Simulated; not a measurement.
PBE exchange is replaced step by step with exact exchange (0 % is PBE, 25 % PBE0; no dispersion term), basis def2-SVP. System: cis-Ni(acnac)2 (C₁₀H₁₆N₂NiO₂). Total charge 0; singlet. Geometry: PBE-D4/def2-SVP.

Geometry of the singlet:

| atom | x (Å) | y (Å) | z (Å) |
| --- | --- | --- | --- |
| Ni1 | -0.035 | -0.036 | 0.005 |
| O2 | -0.954 | -0.926 | 1.368 |
| C3 | -0.801 | -0.798 | 2.638 |
| C4 | -1.710 | -1.673 | 3.471 |
| C5 | 0.118 | 0.068 | 3.254 |
| C6 | 0.987 | 0.902 | 2.513 |
| C7 | 1.953 | 1.810 | 3.242 |
| N8 | 0.993 | 0.925 | 1.183 |
| H9 | -1.550 | -1.537 | 4.557 |
| H10 | -2.768 | -1.448 | 3.226 |
| H11 | -1.544 | -2.738 | 3.207 |
| H12 | 0.167 | 0.100 | 4.350 |
| H13 | 1.856 | 1.714 | 4.339 |
| H14 | 1.774 | 2.873 | 2.972 |
| H15 | 3.002 | 1.571 | 2.967 |
| H16 | 1.682 | 1.585 | 0.801 |
| O17 | -1.135 | -1.059 | -1.109 |
| C18 | -1.165 | -1.072 | -2.394 |
| C19 | -2.184 | -2.018 | -2.988 |
| C20 | -0.347 | -0.289 | -3.226 |
| C21 | 0.613 | 0.612 | -2.711 |
| C22 | 1.459 | 1.427 | -3.666 |
| N23 | 0.809 | 0.780 | -1.406 |
| H24 | -2.168 | -2.017 | -4.094 |
| H25 | -1.996 | -3.046 | -2.619 |
| H26 | -3.199 | -1.738 | -2.638 |
| H27 | -0.456 | -0.377 | -4.314 |
| H28 | 1.233 | 1.186 | -4.720 |
| H29 | 2.540 | 1.238 | -3.493 |
| H30 | 1.285 | 2.513 | -3.516 |
| H31 | 1.543 | 1.469 | -1.200 |

The restricted singlet is unstable towards broken spin symmetry at other levels; at PBE-D4/def2-SVP, PBE with 5 % exact exchange/def2-SVP, PBE with 10 % exact exchange/def2-SVP, PBE with 15 % exact exchange/def2-SVP and others this wasn't settled. The geometry of the singlet was relaxed on an unsound state (restricted singlet, unstable towards broken spin symmetry at other levels and untested here). The order of the spin states hangs on the level: the triplet lies 0.39 eV below the singlet at PBE with 50 % exact exchange/def2-SVP, but 0.81 eV above it at PBE with 5 % exact exchange/def2-SVP. The singlet is doubtful at PBE with 50 % exact exchange/def2-SVP (restricted singlet, unstable towards broken spin symmetry at other levels and untested here). The singlet is doubtful at PBE with 5 % exact exchange/def2-SVP (restricted singlet, unstable towards broken spin symmetry at other levels and untested here).

| exact exchange (%) | HOMO (eV) | LUMO (eV) | gap (eV) |
| --- | --- | --- | --- |
| 0 | -3.63 | -2.01 | 1.63 |
| 5 | -3.99 | -1.68 | 2.31 |
| 10 | -4.33 | -1.34 | 3.00 |
| 15 | -4.67 | -0.97 | 3.70 |
| 25 | -5.28 | -0.62 | 4.66 |
| 50 | -6.60 | 0.22 | 6.82 |

(1) Estimate the row for 35 %.

Results:

(1) 
```tsv
exact exchange (%)	HOMO (eV)	LUMO (eV)	gap (eV)
35	-5.84	-0.29	5.55
```

Time and hardware: 7 timed runs behind this (inputs of 31 atoms) took 16 to 23 s of wall time each (median 20 s), on one NVIDIA H100 GPU, with 2 threads of AMD EPYC 7R13. Of these: PBE-D4/def2-SVP single point, 20 s. Launch command: `dft run in.yaml --threads 2 --pin off --events-out ev --progress --plain --max-ram 32768MiB --backend cuda --devices 0, --max-vram 18GiB`. The hosts and some GPUs were shared with other jobs. The program was a development build.
